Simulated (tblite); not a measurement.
C6H9FN2Si.
Geometry (GFN2-xTB, Å), atoms numbered from 1 in this order:
```xyz
19
C6H9FN2Si angstrom
N      0.7988    1.5765    2.4293
C      0.8318    1.2680    1.3287
C      0.8645    0.8560   -0.0549
C     -0.4282    1.2809   -0.7710
C     -1.6905    0.7789   -0.0758
N     -1.7531   -0.6713   -0.0977
Si    -0.4524   -1.6609    0.4298
C      1.0387   -0.6422   -0.1022
C      2.1754   -1.1901   -0.4873
F      3.2564   -0.4694   -0.8591
H      1.7214    1.3538   -0.5283
H     -0.3998    0.8826   -1.7871
H     -0.4669    2.3712   -0.8239
H     -1.7232    1.1735    0.9499
H     -2.5603    1.1711   -0.6124
H     -2.6913   -1.0092    0.0503
H     -0.3349   -1.8987    1.8770
H     -0.5588   -2.9109   -0.3181
H      2.3627   -2.2504   -0.5545
```

Computed with GFN2-xTB (tblite): harmonic, unscaled wavenumbers at the GFN2-xTB geometry, gas phase. The method is semi-empirical: single wavenumbers can be off by several per cent or more. Modes of hydrogen on silicon can be 10 to 20 % off. One conformer, not necessarily the lowest.

Harmonic wavenumbers (cm⁻¹): 42.4, 93.0, 104.4, 154.7, 195.2, 221.1, 263.6, 282.4, 341.0, 410.8, 436.4, 478.9, 504.9, 521.1, 554.0, 598.3, 644.2, 695.6, 720.8, 791.7, 805.8, 823.3, 902.9, 915.2, 967.1, 1050.6, 1063.5, 1074.8, 1133.7, 1168.4, 1188.1, 1214.3, 1255.1, 1258.6, 1277.1, 1300.5, 1338.6, 1376.7, 1462.3, 1492.3, 1696.1, 2194.7, 2289.8, 2403.8, 2873.7, 2905.7, 2943.9, 2979.7, 2989.5, 3090.2, 3455.3.

A = 1411, B = 1010, C = 791.9 MHz; mass 156.052 u (most abundant isotopes); point group C1, symmetry number 1.

**Question.** What is the zero-point energy?

**Answer.** Half the sum of the wavenumbers: 30473 cm⁻¹ = 87.13 kcal/mol.

**Question.** Entropy at 273.15 K, 1 bar (ideal gas, RRHO, classical rotation)?

**Answer.** Translation 40.64, rotation 29.77, vibration 27.63: S = 98.0 cal/(mol K).

**Question.** And Cp and H(273.15 K) − H(0)?

**Answer.** Cp = 39.16 cal/(mol K), of which vibrations give 31.22 (their classical limit is 51 R = 101.3); H(273.15 K) − H(0) = 6.32 kcal/mol without the zero-point energy, 4.14 from vibrations.

**Question.** What must be added to the electronic energy to get the Gibbs energy at 273.15 K and 1 bar?

**Answer.** ZPE + [H(273.15 K) − H(0)] − T·S = 87.13 + 6.32 − 26.78 = 66.67 kcal/mol.

**Question.** Which modes carry the vibrational entropy at 273.15 K?

**Answer.** 42.4 cm⁻¹: 4.97; 93.0 cm⁻¹: 3.43; 104.4 cm⁻¹: 3.20; 154.7 cm⁻¹: 2.45; 195.2 cm⁻¹: 2.02; 221.1 cm⁻¹: 1.79 cal/(mol K); the other 45 give 9.78 together.

**Question.** Blend soft modes into free rotors: weight 1/[1 + (100 cm⁻¹/ν̃)⁴] for the oscillator and the rest for a rotor with moment μB/(μ + B), μ = h/(8π²ν), B = 10⁻⁴⁴ kg m². What vibrational entropy results?

**Answer.** 25.79 cal/(mol K) in place of 27.63, which changes −T·S at 273.15 K by +0.50 kcal/mol.

**Question.** How do the functions run with temperature in this model?

**Answer.** 
```json
{"T (K)": "150", "S (cal/(mol K))": "79.3", "Cp (cal/(mol K))": "24.8", "H − H(0) (kcal/mol)": "2.38", "G − H(0) (kcal/mol)": "-9.52", "ln q(vib)": "2.90"}
{"T (K)": "250", "S (cal/(mol K))": "94.7", "Cp (cal/(mol K))": "36.5", "H − H(0) (kcal/mol)": "5.44", "G − H(0) (kcal/mol)": "-18.23", "ln q(vib)": "5.62"}
{"T (K)": "298.15", "S (cal/(mol K))": "101.6", "Cp (cal/(mol K))": "42.0", "H − H(0) (kcal/mol)": "7.33", "G − H(0) (kcal/mol)": "-22.96", "ln q(vib)": "6.97"}
{"T (K)": "400", "S (cal/(mol K))": "115.4", "Cp (cal/(mol K))": "52.5", "H − H(0) (kcal/mol)": "12.15", "G − H(0) (kcal/mol)": "-34.02", "ln q(vib)": "9.84"}
{"T (K)": "600", "S (cal/(mol K))": "139.8", "Cp (cal/(mol K))": "67.8", "H − H(0) (kcal/mol)": "24.29", "G − H(0) (kcal/mol)": "-59.61", "ln q(vib)": "15.41"}
{"T (K)": "900", "S (cal/(mol K))": "170.3", "Cp (cal/(mol K))": "82.0", "H − H(0) (kcal/mol)": "46.95", "G − H(0) (kcal/mol)": "-106.28", "ln q(vib)": "23.23"}
```

q(vib) and H(0) count from the zero-point level.

Hindered rotation and anharmonicity are outside this model. Other conformers, if any are populated, would add a mixing term that is left out. The structure is chiral; the term R ln 2 for an equal mix with its mirror image is left out.

Run time: the GFN2-xTB harmonic vibrations run behind this (19 atoms in its input) took 1.5 s on one thread of Arm Neoverse N1. The host was shared with other jobs, which can slow a run.
